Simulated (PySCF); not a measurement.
B(F)(OH)2 (BFH₂O₂), SMILES OB(O)F. Heavy atoms are numbered as in [B:1]([F:2])([OH:3])[OH:5]. Hydrogens are named by the atom that carries them.

Coordinates come from a PBE0-D3(BJ)/def2-SVP optimisation. The values are those of a single conformer.

Level of theory: M06-2X/def2-TZVPD run with PySCF.

Atomic charges (e), one atom of each kind:

| atom | IAO | meta-Löwdin |
|---|---|---|
| B1 | 0.78 | 0.71 |
| F2 | -0.38 | -0.36 |
| O3 (OH) | -0.59 | -0.54 |
| H on O3 | 0.38 | 0.36 |
